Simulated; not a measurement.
Consider the ligand exchange at a Ga–C bond: `F[CH]([SiH3])[GaH2]` + `[OH][SbH2]` → `[GaH2][O][SbH2]` + `FC[SiH3]`.

Program: an electronic-structure code. Geometries: PBE0-D4/def2-TZVP. ΔE: electronic, gas phase. CCSD(T)/CBS is the MP2 limit (def2-TZVPP, def2-QZVPP) plus CCSD(T) − MP2 in def2-TZVPP, frozen cores. Functionals use def2-TZVPP. Elements past krypton have def2 core potentials. For Ga, Sb outer-core shells are correlated without core-valence functions, which leaves a few kJ/mol of doubt a bond. Scalar relativity is left out up to krypton.

`F[CH]([SiH3])[GaH2]`:

```xyz
10

F     0.885    1.546   -0.852
C    -0.055    0.545   -0.551
Si   -0.395    0.543    1.308
Ga    0.533   -1.224   -1.248
H    -0.996    0.810   -1.056
H     0.803    0.067    2.052
H    -1.520   -0.396    1.559
H    -0.752    1.902    1.791
H     1.950   -1.357   -1.896
H    -0.453   -2.437   -1.106
```

`[OH][SbH2]`:

Z-matrix (Å, degrees):
```
Sb
O 1 1.974
H 1 1.713 2 94.3
H 1 1.713 2 94.3 3 90.9
H 2 0.960 1 109.6 3 134.5
```

`[GaH2][O][SbH2]`:

Cartesian coordinates in Å:
```
Ga 0.502 -0.107 1.388
O 0.978 -0.311 -0.321
Sb 0.055 0.178 -1.974
H -0.845 0.642 1.657
H 1.517 -0.700 2.412
H -1.173 -1.026 -1.878
H -1.034 1.324 -1.283
```

`FC[SiH3]`:

```xyz
8

F     1.203   -1.515    0.059
C     0.604   -0.405    0.645
Si   -0.587    0.424   -0.573
H     1.396    0.286    0.956
H     0.080   -0.737    1.547
H    -1.193    1.599    0.111
H    -1.655   -0.528   -0.967
H     0.152    0.876   -1.779
```

CCSD(T)/CBS gives -22.3 kcal/mol.

(1) Another level gave -22.3 kcal/mol. Which?
A. CCSD(T)/def2-TZVPP
B. HF/def2-TZVPP
C. r2SCAN/def2-TZVPP
D. PBE0-D4/def2-TZVPP

(2) What do rigid-rotor, harmonic-oscillator terms from PBE0-D4/def2-TZVP frequencies (298.15 K, 1 bar) make of the CCSD(T)/CBS value? (Estimate.)

Largest T1 diagnostic among the species: 0.016.

Results:

(1) C. r2SCAN -22.3, PBE0-D4 -21.0, CCSD(T)/def2-TZVPP -23.6, HF/def2-TZVPP -27.0 kcal/mol.

(2) Computed: ΔZPE = +0.9 kcal/mol, ΔH = -21.7 kcal/mol, ΔS = 4 J/(mol·K), ΔG = -21.9 kcal/mol. Modes under 50 cm⁻¹ make the entropy rough.

Leaving LDA and LC-ωPBE aside and taking each functional with its dispersion term where it has one, the values, not all of them listed here, spread over 4.2 kcal/mol, from BHLYP-D4 to revPBE-D4. At CCSD(T), def2-SVP lies −4.8 kcal/mol from the extrapolated value and def2-TZVPP −1.2 kcal/mol. From BLYP to BHLYP (50 % exact exchange), in def2-TZVPP and without D4, ΔE moves by −1.5 kcal/mol.

CCSD(T)/CBS has its own doubt, a few kJ/mol and more with outer-core shells, so smaller differences from it don't rank the levels.

Wall times of runs on species here (5 to 10 atoms): revPBE-D4/def2-TZVPP single point (4 runs), 1 to 3.7 s each; PBE0-D4/def2-TZVPP single point (4 runs), 1.1 to 6.5 s each; LC-wPBE/def2-TZVPP single point (4 runs), 1.2 to 4.8 s each; CCSD(T)/def2-SVP single point (4 runs), 0.9 to 11 s each; CCSD(T)/def2-TZVPP single point (4 runs), 12 s to 9.5 min each; PBE0-D4/def2-TZVP vibrational analysis (4 runs), 27 s to 4.1 min each. They ran on 2 threads of various Arm Neoverse and Intel Xeon processors. The hosts were shared with other jobs. The program was a development build.
